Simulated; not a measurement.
All-electron atom: Es LIV in [Kr] 4d10. Method: Dirac Kohn-Sham, relativistic LDA (MacDonald-Vosko exchange, VWN5 correlation), spin-unpolarised, spherical densities, finite nucleus; Fermi nuclear charge, rms radius 5.85 fm (estimated from 0.836 A^(1/3) + 0.57 fm); computed with a radial shooting solver on a logarithmic mesh with Libxc functionals.

Radial electron density D(r) = 4 pi r^2 rho(r):

```
   r/bohr * D(r) (the largest magnitude, 195, reaches the edge; | marks zero)
0.0005739 |    *
 0.000647 |     *
0.0007295 |     *
0.0008225 |       *
0.0009274 |        *
 0.001037 |         *
  0.00117 |           *
 0.001319 |            *
 0.001487 |              *
 0.001676 |                *
  0.00189 |                   *
 0.002131 |                     *
 0.002403 |                        *
 0.002709 |                          *
 0.003055 |                             *
 0.003417 |                                *
 0.003852 |                                   *
 0.004343 |                                     *
 0.004897 |                                        *
 0.005521 |                                          *
 0.006225 |                                           *
 0.007019 |                                            *
 0.007914 |                                            *
 0.008923 |                                            *
  0.01006 |                                           *
  0.01134 |                                         *
  0.01269 |                                        *
  0.01431 |                                       *
  0.01613 |                                      *
  0.01819 |                                       *
   0.0205 |                                        *
  0.02312 |                                           *
  0.02607 |                                              *
  0.02939 |                                                  *
  0.03314 |                                                     *
  0.03736 |                                                      *
  0.04179 |                                                     *
  0.04712 |                                                   *
  0.05312 |                                                *
   0.0599 |                                             *
  0.06753 |                                            *
  0.07614 |                                             *
  0.08585 |                                                *
   0.0968 |                                                   *
   0.1091 |                                                   *
   0.1231 |                                              *
   0.1387 |                                       *
   0.1552 |                               *
    0.175 |                        *
   0.1973 |                      *
   0.2224 |                       *
   0.2508 |                         *
   0.2828 |                        *
   0.3188 |                    *
   0.3595 |              *
   0.4053 |        *
    0.457 |   *
   0.5111 | *
   0.5763 |*
   0.6498 *
   0.7326 *
    0.826 *
   0.9314 *
```

D(r) has 4 maxima, at r = 0.00766, 0.0380, 0.102, 0.261 bohr, and minima at 0.0163, 0.0670, 0.199 bohr, inside which lie 2.10, 10.89, 29.15 electrons.

The run behind this needed 0.1 s of wall time on one thread (processor not recorded).
